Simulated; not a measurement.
One start relaxed at several levels (unnamed code in def2-TZVP with def2 ECPs; the program runs unrestricted): IrO, multiplicity 4.

```xyz
2

Ir    -0.0439    -0.0199    -0.9455
O      0.0439     0.0199     0.9455
```
Charge 0, spin multiplicity 4.

Bonds are judged by distance (1.2 times the sum of covalent radii, 1.32 for bridging hydrogen, 1.5 where pieces are held stiffly; atoms across a flat four-ring of two O, N, S or halogen bridges, and doubly bridged s-block atoms, are not joined).

The multiplicity alone is fixed; the levels may sit in different spatial states. CCSD(T) was run as well and is left out as doubtful (T1 = 0.063).

| level | first stationary point | lowering from it (kcal/mol) | final structure | point group | Ir–O bonds (Å) | lowest mode (cm⁻¹) | rough cost (core-s, shared machine) |
|---|---|---|---|---|---|---|---|
| PBE | minimum | 0.0 | same bonds | C∞v | 1.732 | 904 | 30 |
| r2SCAN | minimum | 0.0 | same bonds | C∞v | 1.717 | 935 | 80 |
| B3LYP (VWN5) | minimum | 0.0 | same bonds | C∞v | 1.727 | 921 | 30 |
| PBE0 | minimum | 0.0 | same bonds | C∞v | ___ | ___ | 30 |

Q: Estimate the withheld PBE0 entries.

A: 
- PBE0, Ir–O bonds (Å): 1.712
- PBE0, lowest mode (cm⁻¹): 955

No other multiplicity that converged ends lower. Spin–orbit coupling is left out, which matters for heavy atoms.
PBE, B3LYP (VWN5), PBE0: At the end point <S²> = 3.76.
r2SCAN: At the end point <S²> = 3.77.
